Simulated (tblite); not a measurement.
Start geometry of `C1[C@@H]2CCC[C@@H]2C[C@H](O)C1` from a force field or distance geometry (Å):
```
atom  x, y, z in Å
O1     2.7583    1.3513   -0.9862
C2     1.9167    0.6437   -0.0840
C3     1.7909   -0.8118   -0.5361
C4     0.8338   -1.5920    0.3483
C5    -0.5150   -0.9187    0.5864
C6    -1.4583   -0.9568   -0.6319
C7    -2.4150    0.2196   -0.4336
C8    -1.8456    1.0579    0.7243
C9    -0.4059    0.5740    0.9063
C10    0.5576    1.3266   -0.0076
H11    3.6089    0.9034   -1.0132
H12    2.3957    0.6720    0.9136
H13    2.7623   -1.2880   -0.5427
H14    1.4378   -0.8333   -1.5823
H15    0.6826   -2.5948   -0.0554
H16    1.3160   -1.7317    1.3453
H17   -1.0196   -1.4228    1.4143
H18   -1.9896   -1.9151   -0.6916
H19   -0.9114   -0.8251   -1.5664
H20   -3.4209   -0.1315   -0.1859
H21   -2.4869    0.8162   -1.3441
H22   -2.4276    0.8464    1.6322
H23   -1.9227    2.1352    0.5372
H24   -0.0976    0.7122    1.9438
H25    0.1579    1.4277   -1.0249
H26    0.6764    2.3579    0.3475
```

Problem. What comes out of this run: tblite 0.8.0, GFN2-xTB geometry optimisation, gas phase?

Solution. 
```
atom  x, y, z in Å
O1     2.7424    1.3950   -0.9254
C2     1.9189    0.6314   -0.0648
C3     1.7690   -0.8102   -0.5528
C4     0.8441   -1.5954    0.3723
C5    -0.5104   -0.9197    0.5768
C6    -1.4465   -0.9505   -0.6366
C7    -2.4111    0.2312   -0.4375
C8    -1.8464    1.0586    0.7308
C9    -0.4067    0.5722    0.9171
C10    0.5500    1.3033   -0.0224
H11    3.5822    0.9368   -1.0374
H12    2.3534    0.6243    0.9505
H13    2.7490   -1.2964   -0.5860
H14    1.3738   -0.7918   -1.5701
H15    0.6928   -2.6010   -0.0266
H16    1.3313   -1.6958    1.3461
H17   -1.0164   -1.4225    1.4089
H18   -1.9750   -1.9009   -0.7065
H19   -0.8752   -0.8236   -1.5547
H20   -3.4171   -0.1184   -0.2074
H21   -2.4758    0.8332   -1.3431
H22   -2.4186    0.8631    1.6387
H23   -1.8881    2.1285    0.5315
H24   -0.0656    0.7143    1.9466
H25    0.1499    1.3188   -1.0358
H26    0.6750    2.3382    0.3006
```

The energy falls by 1.6 kcal/mol over 30 L-BFGS steps, the largest force on an atom goes from 1.09 to 0.010 eV/Å, and the atoms move by 0.043 Å rms after alignment. The bond that changes most is C4–H16 (ring CH2 carbon to methylene hydrogen), which shortens by 0.023 Å. Bonds longer at the end by more than 0.005 Å: 3 of 27; shorter: 9. Among the angles that change most is H25–C10–H26, from 104.6° to 107.7°. Rotational constants go from 2287, 1028, 852.9 to 2285, 1037, 859.0 MHz. The orientation of the end geometry is arbitrary; only internal coordinates are fixed.

Its GFN2-xTB frequencies are all real (lowest 48 cm⁻¹). The numbers are those of one conformer.

The numbers are calculated, not measured.

Wall times with 26 atoms in the input: GFN2-xTB geometry optimisation, 0.21 s; GFN2-xTB harmonic vibrations run, 1 s. They ran on one thread of Arm Neoverse V2. This isn't a like-for-like benchmark. The hosts were shared with other jobs.
